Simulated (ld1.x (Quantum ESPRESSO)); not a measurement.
**LDA (PZ) TM dataset for Er (Z = 68), fully relativistic all-electron reference.**

ld1.x (Quantum ESPRESSO) 7.5 was run on this input:

```
&input
   title='Er', zed=68., rel=2, dft='PZ', iswitch=3,
   config='[Xe] 4f12 5d1 6s1 6p0', rel_dist='average',
   nld=7, rlderiv=4.05, eminld=-2.0, emaxld=5.0, deld=0.02
 /
 &inputp
   pseudotype=2, tm=.true., lloc=-2, rcloc=1.20,
   nlcc=.true., rcore=0.95,
   file_pseudopw='Er.UPF', file_wfcaegen='ae.wfc', file_wfcncgen='nc.wfc', file_beta='beta', file_chi='chi'
 /
4
6S  1  0   1.00   0.00  2.35  2.35  0.0
6P  2  1   0.00   0.00  3.75  3.75  0.0
5D  3  2   1.00   0.00  3.25  3.25  0.0
4F  4  3  12.00   0.00  1.15  1.15  0.0
 &test
   configts(1)='4f12 5d1 6s1 6p0'
 /
```

Command:

```bash
ld1.x < Er.in > Er.out
```

Resulting log (shortened: banner, matrices, multipoles, cross overlaps and the repeated all-electron block are left out):

```
Program LD1 v.7.5
 classical turning point too close to mesh           4           3          -4
     --------------------------- All-electron run ----------------------------

     Er
     dirac relativistic calculation

     atomic number is 68.00
     dft =PZ   lsd =0 sic =0 latt =0  beta=0.20 tr2=1.0E-14
     Exchange-correlation= PZ
                           (   1   1   0   0   0   0   0)
     mesh =1267 r(mesh) = 100.03222 a.u. xmin = -7.00 dx = 0.01250
     1 Ry =  13.60569312 eV, c = 137.03599908

     n l j   nl                  e(Ry)          e(Ha)          e(eV)
     Spin orbit split results
     1 0 0.5 1S 1( 2.00)     -4208.3107     -2104.1554    -57256.9842
     2 0 0.5 2S 1( 2.00)      -706.6301      -353.3150     -9614.1917
     2 1 0.5 2P 1( 2.00)      -673.2542      -336.6271     -9160.0898
     2 1 1.5 2P 1( 4.00)      -605.9378      -302.9689     -8244.2037
     3 0 0.5 3S 1( 2.00)      -158.2564       -79.1282     -2153.1876
     3 1 0.5 3P 1( 2.00)      -143.5863       -71.7932     -1953.5917
     3 1 1.5 3P 1( 4.00)      -129.4529       -64.7265     -1761.2971
     4 0 0.5 4S 1( 2.00)       -31.1427       -15.5714      -423.7184
     4 1 0.5 4P 1( 2.00)       -25.2830       -12.6415      -343.9932
     4 1 1.5 4P 1( 4.00)       -22.0871       -11.0436      -300.5109
     3 2 1.5 3D 1( 4.00)      -104.2855       -52.1427     -1418.8763
     3 2 2.5 3D 1( 6.00)      -101.1939       -50.5970     -1376.8137
     5 0 0.5 5S 1( 2.00)        -3.7699        -1.8849       -51.2918
     5 1 0.5 5P 1( 2.00)        -2.1890        -1.0945       -29.7827
     5 1 1.5 5P 1( 4.00)        -1.7939        -0.8969       -24.4069
     4 2 1.5 4D 1( 4.00)       -12.4283        -6.2142      -169.0957
     4 2 2.5 4D 1( 6.00)       -11.8475        -5.9237      -161.1932
     4 3 2.5 4F 1( 5.14)        -0.2507        -0.1254        -3.4116
     4 3 3.5 4F 1( 6.86)        -0.1710        -0.0855        -2.3266
     5 2 1.5 5D 1( 0.40)        -0.0747        -0.0374        -1.0164
     5 2 2.5 5D 1( 0.60)        -0.0625        -0.0312        -0.8500
     6 0 0.5 6S 1( 1.00)        -0.2869        -0.1435        -3.9040
     6 1 0.5 6P 1( 0.00)        -0.1036        -0.0518        -1.4095
     6 1 1.5 6P 1( 0.00)        -0.0872        -0.0436        -1.1864
     Averaged results
     1 0     1S 1( 2.00)     -4208.3107     -2104.1554    -57256.9842
     2 0     2S 1( 2.00)      -706.6301      -353.3150     -9614.1917
     2 1     2P 1( 6.00)      -628.3766      -314.1883     -8549.4991
     3 0     3S 1( 2.00)      -158.2564       -79.1282     -2153.1876
     3 1     3P 1( 6.00)      -134.1641       -67.0820     -1825.3953
     4 0     4S 1( 2.00)       -31.1427       -15.5714      -423.7184
     4 1     4P 1( 6.00)       -23.1524       -11.5762      -315.0050
     3 2     3D 1(10.00)      -102.4306       -51.2153     -1393.6388
     5 0     5S 1( 2.00)        -3.7699        -1.8849       -51.2918
     5 1     5P 1( 6.00)        -1.9256        -0.9628       -26.1988
     4 2     4D 1(10.00)       -12.0798        -6.0399      -164.3542
     4 3     4F 1(12.00)        -0.2052        -0.1026        -2.7916
     5 2     5D 1( 1.00)        -0.0674        -0.0337        -0.9166
     6 0     6S 1( 1.00)        -0.2869        -0.1435        -3.9040
     6 1     6P 1( 0.00)        -0.0927        -0.0463        -1.2608

     final scf error:  6.5E-16 reached in  38 iterations

     Etot =  -26182.664903 Ry,  -13091.332451 Ha, -356233.303809 eV

     Ekin =   28897.606257 Ry,   14448.803129 Ha,  393171.962725 eV
     Encl =  -64808.468712 Ry,  -32404.234356 Ha, -881764.137063 eV
     Eh   =   10270.096322 Ry,    5135.048161 Ha,  139731.778903 eV
     Exc  =    -541.898770 Ry,    -270.949385 Ha,   -7372.908374 eV

     normalization and overlap integrals

     s(1S/1S) =  1.000000  <r> =   0.0204  <r2> =    0.0006  r(max) =   0.0128
     s(2S/2S) =  1.000000  <r> =   0.0859  <r2> =    0.0088  r(max) =   0.0738
     s(2P/2P) =  1.000000  <r> =   0.0715  <r2> =    0.0063  r(max) =   0.0553
     s(2P/2P) =  1.000000  <r> =   0.0788  <r2> =    0.0076  r(max) =   0.0611
     s(3S/3S) =  1.000000  <r> =   0.2251  <r2> =    0.0580  r(max) =   0.2081
     s(3P/3P) =  1.000000  <r> =   0.2148  <r2> =    0.0537  r(max) =   0.1955
     s(3P/3P) =  1.000000  <r> =   0.2285  <r2> =    0.0606  r(max) =   0.2081
     s(4S/4S) =  1.000000  <r> =   0.5083  <r2> =    0.2920  r(max) =   0.4750
     s(4P/4P) =  1.000000  <r> =   0.5172  <r2> =    0.3049  r(max) =   0.4750
     s(4P/4P) =  1.000000  <r> =   0.5490  <r2> =    0.3432  r(max) =   0.5056
     s(3D/3D) =  1.000000  <r> =   0.2013  <r2> =    0.0477  r(max) =   0.1641
     s(3D/3D) =  1.000000  <r> =   0.2056  <r2> =    0.0496  r(max) =   0.1683
     s(5S/5S) =  1.000000  <r> =   1.2545  <r2> =    1.7763  r(max) =   1.1113
     s(5P/5P) =  1.000000  <r> =   1.4225  <r2> =    2.3125  r(max) =   1.2129
     s(5P/5P) =  1.000000  <r> =   1.5409  <r2> =    2.7189  r(max) =   1.3073
     s(4D/4D) =  1.000000  <r> =   0.5774  <r2> =    0.3876  r(max) =   0.5056
     s(4D/4D) =  1.000000  <r> =   0.5887  <r2> =    0.4028  r(max) =   0.5184
     s(4F/4F) =  1.000000  <r> =   0.8227  <r2> =    0.9526  r(max) =   0.5056
     s(4F/4F) =  1.000000  <r> =   0.8488  <r2> =    1.0379  r(max) =   0.5120
     s(5D/5D) =  1.000000  <r> =   3.7521  <r2> =   18.7712  r(max) =   2.1287
     s(5D/5D) =  1.000000  <r> =   4.0413  <r2> =   21.8525  r(max) =   2.2659
     s(6S/6S) =  1.000000  <r> =   4.0421  <r2> =   18.7228  r(max) =   3.3384
     s(6P/6P) =  1.000000  <r> =   5.7217  <r2> =   38.0834  r(max) =   4.6205
     s(6P/6P) =  1.000000  <r> =   6.1968  <r2> =   44.6038  r(max) =   4.9803

     ------------------------ End of All-electron run ------------------------

     --------------------- Generating NC pseudopotential ---------------------

      Generating local potential from pseudized AE potential:
      Matching radius rcloc =   1.2000
      Enforcing V''(0)=0 (lloc=-2)

      Local pseudo, rcloc= 1.198 Estimated cut-off energy=    22.17 Ry

      Computing core charge for nlcc:

       r > 0.96 : true rho core
       r < 0.96 : rho core = a sin(br)/r    a=  15.80  b=   2.48

      Integrated core pseudo-charge :  13.81

     Fully relativistic calculation: |psi|^2

     Wfc 6S LC norm =  0.99997265 SC norm =  0.00002632 missing  0.00000103

     Wfc 6P LC norm =  0.99998731 SC norm =  0.00001259 missing  0.00000010

     Wfc 6P LC norm =  0.99998910 SC norm =  0.00000919 missing  0.00000171

     Wfc 5D LC norm =  0.99995916 SC norm =  0.00004079 missing  0.00000005

     Wfc 5D LC norm =  0.99996455 SC norm =  0.00003358 missing  0.00000187

     Wfc 4F LC norm =  0.99936162 SC norm =  0.00063838 missing  0.00000000

     Wfc 4F LC norm =  0.99938059 SC norm =  0.00061938 missing  0.00000003

      Wfc   6S  rcut= 2.353  Using Troullier-Martins method

      Wfc   6P  rcut= 3.783  Using Troullier-Martins method

      Wfc   6P  rcut= 3.783  Using Troullier-Martins method

      Wfc   5D  rcut= 3.256  Using Troullier-Martins method

      Wfc   5D  rcut= 3.256  Using Troullier-Martins method

      Wfc   4F  rcut= 1.139  Using Troullier-Martins method

      Wfc   4F  rcut= 1.139  Using Troullier-Martins method

     ------------------- End of pseudopotential generation -------------------

 classical turning point too close to mesh           4           3          -4
     Computing logarithmic derivative in   4.05221
     Computing logarithmic derivative in   4.05221
     Computing the partial wave expansion
     R is outside the sphere for l=    0 j= 0.50
     R is outside the sphere for l=    1 j= 0.50
     R is outside the sphere for l=    1 j= 1.50
     R is outside the sphere for l=    2 j= 1.50
     R is outside the sphere for l=    2 j= 2.50
     R is outside the sphere for l=    3 j= 2.50
     R is outside the sphere for l=    3 j= 3.50

     ---------------------- Testing the pseudopotential ----------------------

     Er
     dirac relativistic calculation

     atomic number is 68.00   valence charge is 14.00
     dft =PZ   lsd =0 sic =0 latt =0  beta=0.20 tr2=1.0E-14
     mesh =1267 r(mesh) = 100.03222 xmin = -7.00 dx = 0.01250

     n l  j  nl             e AE (Ry)       e PS (Ry)    De AE-PS (Ry)
     4 3 2.5 4F   1( 5.14)       -0.25075       -0.25067       -0.00008
     4 3 3.5 4F   1( 6.86)       -0.17100       -0.17103        0.00003
     3 2 1.5 5D   1( 0.40)       -0.07471       -0.07471       -0.00000
     3 2 2.5 5D   1( 0.60)       -0.06248       -0.06248        0.00000
     1 0 0.5 6S   1( 1.00)       -0.28694       -0.28694       -0.00000
     2 1 0.5 6P   1( 0.00)       -0.10360       -0.10360       -0.00000
     2 1 1.5 6P   1( 0.00)       -0.08720       -0.08720       -0.00000

     eps = 5.6E-15  iter = 14

     Etot =  -26182.664903 Ry,  -13091.332451 Ha, -356233.303809 eV
     Etotps =  -192.178300 Ry,     -96.089150 Ha,   -2614.718979 eV

     Ekin =     423.320424 Ry,     211.660212 Ha,    5759.567786 eV
     Encl =    -476.213174 Ry,    -238.106587 Ha,   -6479.210310 eV
     Ehrt =     173.499703 Ry,      86.749852 Ha,    2360.583718 eV
     Ecxc =     -53.179471 Ry,     -26.589735 Ha,    -723.543557 eV
     (Ecc =     -19.964118 Ry,      -9.982059 Ha,    -271.625659 eV)
     Epseu=    -259.605783 Ry,    -129.802892 Ha,   -3532.116617 eV

     ---------------------- End of pseudopotential test ----------------------
```

Note: ghost states, extra bound levels that the all-electron valence spectrum of the same l lacks: s at -77.8 eV, p3/2 at -56.7 eV, p1/2 at -54.3 eV. A true bound ghost makes a file unfit for plane-wave use.

Generation and configuration tests took about 4.1 s on one core of a shared server CPU.
